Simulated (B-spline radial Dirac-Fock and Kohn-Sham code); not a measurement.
# Neutral bohrium: differential elastic cross section for electrons at 52.4 keV

The computed values come from a radial atomic solver: relativistic (Dirac) partial waves in the static field of the Dirac-Fock atom with Furness-McCarthy exchange, without polarisation or absorption potentials.

```
θ (°)  dσ/dΩ (a₀²/sr)  Sherman function
    5            7.03             0.001
   10           0.839             0.002
   15           0.232            -0.001
   20          0.0961            -0.008
   25          0.0479            -0.016
   30          0.0263            -0.018
   35          0.0156            -0.006
   40         0.00975             0.022
   45         0.00643             0.067
   50         0.00443             0.123
   55         0.00320             0.179
   60         0.00240             0.223
   65         0.00188             0.239
   70         0.00153             0.219
   75         0.00129             0.159
   80         0.00112             0.065
   85         0.00101            -0.053
   90        0.000927            -0.182
   95        0.000875            -0.307
  100        0.000843            -0.418
  105        0.000825            -0.506
  110        0.000819            -0.569
  115        0.000821            -0.607
  120        0.000829            -0.621
  125        0.000842            -0.614
  130        0.000858            -0.591
  135        0.000875            -0.555
  140        0.000893            -0.509
  145        0.000911            -0.455
  150        0.000928            -0.396
  155        0.000943            -0.334
  160        0.000956            -0.269
  165        0.000967            -0.203
  170        0.000975            -0.136
  175        0.000980            -0.068
```

The total elastic cross section is 1.60 a₀², the first transport cross section 0.0223 a₀² and the second, weighted with (3/2) sin²θ, 0.0417 a₀². The mean deflection is ⟨1 − cos θ⟩ = 0.0139, and 0.34 % of the collisions scatter beyond 90°.

On this grid of angles the cross section has a minimum near 110°.
